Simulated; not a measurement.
Results of a calculation; reference values are marked as such.
Isoelectronic series with 4 electrons, all held in the configuration [He] 2s2, which need not be the ground one along the series. Level of theory: Dirac Kohn-Sham, PBE, spin-unpolarised, spherical densities, finite nucleus; Fermi nuclear charge, rms radius of each element as measured or else 0.836 A^(1/3) + 0.57 fm (a radial shooting solver on a logarithmic mesh with Libxc functionals). Total energies (hartree) and mean radii <r> (bohr) (* marks an orbital that is empty in some or all of the ions):

ion     E (hartree)   3s1/2*   2p3/2*   2p1/2*    2s1/2     1s1/2
Sg102+  -17062.7950   0.1054  0.04531  0.03381  0.04326   0.01084
Bh103+  -17481.8322   0.1039  0.04482  0.03316  0.04253   0.01066
Hs104+  -17910.6015   0.1023  0.04435  0.03252  0.04181   0.01048
Mt105+  -18347.9667   0.1008  0.04388  0.03188  0.04111   0.01030
Ds106+  -18795.7690  0.09928  0.04341  0.03125  0.04041   0.01013
Rg107+  -19254.8065  0.09779  0.04296  0.03062  0.03971  0.009957
Cn108+  -19724.2361  0.09631  0.04252  0.03000  0.03903  0.009786
Fl110+  -20697.4968  0.09341  0.04165  0.02876  0.03768  0.009448
Mc111+  -21202.7274  0.09198  0.04122  0.02815  0.03701  0.009281
Lv112+  -21719.9167  0.09057  0.04080  0.02754  0.03635  0.009116
Ts113+  -22250.8038  0.08917  0.04039  0.02694  0.03570  0.008951
Og114+  -22795.4570  0.08778  0.03999  0.02633  0.03505  0.008788

Timing: 12 timed runs behind this needed 0.02 to 4.2 s of wall time each (median 0.03 s), on one thread of AMD EPYC 7R43. The hosts were shared with other jobs, which can slow a run.
